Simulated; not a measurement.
## Molecular dynamics of BH8NOSi2

input.yaml

```yaml
crystal:
  periodic: [false, false, false]
  atoms:
    - { symbol: O, position_ang: [-1.80567, 1.000475, 1.112062] }
    - { symbol: B, position_ang: [-0.944269, -0.072, 1.097417] }
    - { symbol: "N", position_ang: [0.03864, -0.108079, 0.05453] }
    - { symbol: Si, position_ang: [1.210883, -1.429526, -0.086062] }
    - { symbol: Si, position_ang: [0.055021, 1.230951, -1.126658] }
    - { symbol: H, position_ang: [-2.442457, 0.959104, 1.844263] }
    - { symbol: H, position_ang: [-1.012171, -0.956107, 1.93762] }
    - { symbol: H, position_ang: [1.060579, -2.135909, -1.407314] }
    - { symbol: H, position_ang: [0.97241, -2.402087, 1.032226] }
    - { symbol: H, position_ang: [2.618692, -0.9019, -0.004167] }
    - { symbol: H, position_ang: [-1.234402, 1.307439, -1.892271] }
    - { symbol: H, position_ang: [1.175465, 0.923379, -2.084229] }
    - { symbol: H, position_ang: [0.327779, 2.549661, -0.462618] }
basis:
  gaussian: { orbitals: def2-SVP }
hamiltonian:
  xc: pbe
  dispersion: d4
md:
  timestep: 0.5
  n_steps: 300
  ensemble: nve
  temperature: 500.0
  initial_velocities: maxwell_boltzmann
  seed: 229496
scf:
  lower_state_search: "off"
```

Run as:

```bash
$ dft run input.yaml --threads 2 --pin off --max-ram 3072MiB --backend cpu --events-out ev --progress --plain --runs-dir out
```

It starts from a relaxed structure.

Output, in part (step lines, the closing report, with atoms numbered from 0):

```
md step     0: t =     0.00 fs  T =   500.0 K  F+E_penalty+E_count = -20080.35382500 eV  E_kin = 0.710930 eV  conserved = -20079.64289500 eV  (16 SCF iters)
[... lines left out ...]
Total energy: -20080.08230258 eV, -737.9294138512 hartree
Atom 0 at    -1.745165     0.984042     1.189888 Å, force     0.184907    -0.183530    -0.232053 eV/Å
Atom 1 at    -0.824960    -0.041361     1.141826 Å, force    -0.101422     1.088200    -0.588454 eV/Å
Atom 2 at     0.117729    -0.017817     0.050257 Å, force    -0.296303    -0.478865     0.411324 eV/Å
Atom 3 at     1.159643    -1.444873    -0.053259 Å, force     1.813160    -0.047405     0.388700 eV/Å
Atom 4 at    -0.014869     1.211302    -1.211772 Å, force     0.720126     0.269522    -0.604541 eV/Å
Atom 5 at    -2.346171     0.950010     1.945957 Å, force    -0.108484    -0.097600     0.224854 eV/Å
Atom 6 at    -0.771085    -0.889219     1.968981 Å, force    -0.027849    -0.600902     0.579684 eV/Å
Atom 7 at     2.421514    -1.134381    -0.977183 Å, force    -0.975186    -0.110758     0.832010 eV/Å
Atom 8 at     0.538363    -2.638624    -0.633566 Å, force    -0.539891    -0.443917    -0.455699 eV/Å
Atom 9 at     1.599316    -1.982926     1.365972 Å, force    -0.202445     0.682384    -0.900924 eV/Å
Atom 10 at    -0.918450     0.846910    -2.348076 Å, force    -0.311708    -0.121447     0.070632 eV/Å
Atom 11 at     1.351961     1.281329    -1.864107 Å, force    -0.098562     0.048952     0.140196 eV/Å
Atom 12 at    -0.373444     2.563514    -0.689112 Å, force    -0.056344    -0.004633     0.134269 eV/Å
Dipole moment:    -0.276523     0.030895     0.266106 e Å
```

The steps, from the saved trajectory:

| time (fs) | T (K) | potential energy less start (eV) | conserved less start (meV/atom) |
| --- | --- | --- | --- |
| 0 | 500 | 0.000 | 0.00 |
| 5 | 255 | 0.350 | 0.13 |
| 10 | 128 | 0.532 | 0.18 |
| 15 | 373 | 0.182 | 0.07 |
| 20 | 301 | 0.285 | 0.17 |
| 25 | 212 | 0.411 | 0.13 |
| 30 | 217 | 0.404 | 0.11 |
| 35 | 278 | 0.317 | 0.17 |
| 40 | 312 | 0.269 | 0.08 |
| 45 | 182 | 0.454 | 0.12 |
| 50 | 183 | 0.454 | 0.22 |
| 55 | 372 | 0.183 | 0.08 |
| 60 | 235 | 0.378 | 0.13 |
| 65 | 103 | 0.567 | 0.21 |
| 70 | 327 | 0.247 | 0.06 |
| 75 | 286 | 0.306 | 0.14 |
| 80 | 226 | 0.391 | 0.11 |
| 85 | 226 | 0.391 | 0.08 |
| 90 | 211 | 0.413 | 0.19 |
| 95 | 341 | 0.227 | 0.08 |
| 100 | 251 | 0.354 | 0.07 |
| 105 | 129 | 0.530 | 0.19 |
| 110 | 315 | 0.264 | 0.09 |
| 115 | 306 | 0.277 | 0.07 |
| 120 | 128 | 0.531 | 0.18 |
| 125 | 257 | 0.346 | 0.10 |
| 130 | 296 | 0.292 | 0.13 |
| 135 | 219 | 0.402 | 0.15 |
| 140 | 212 | 0.410 | 0.07 |
| 145 | 222 | 0.397 | 0.14 |
| 150 | 310 | 0.272 | 0.13 |

All steps were run. The conserved energy stayed within 0.22 meV per atom of its start (net change 0.13 meV per atom), so the integration is sound. Over the second half the temperature averaged 0.49 of the 500 K drawn at the start: a run that starts near a minimum puts about half its kinetic energy into the potential. A run of 0.15 ps of so small a system gives no equilibrium averages.

The same pairs are bonded in the first frame and the last. Pairs count as bonded within 1.25 times the sum of covalent radii (0.12 Å more for H–H).

Last frame:

```xyz
13
Properties=species:S:1:pos:R:3
O -1.745 0.984 1.190
B -0.825 -0.041 1.142
N 0.118 -0.018 0.050
Si 1.160 -1.445 -0.053
Si -0.015 1.211 -1.212
H -2.346 0.950 1.946
H -0.771 -0.889 1.969
H 2.421 -1.134 -0.977
H 0.538 -2.639 -0.634
H 1.599 -1.983 1.366
H -0.918 0.847 -2.348
H 1.352 1.281 -1.864
H -0.373 2.563 -0.689
```

Run time: 13 min on 2 threads of Arm Neoverse N1, with other jobs on the host, peak memory 0.15 GiB.
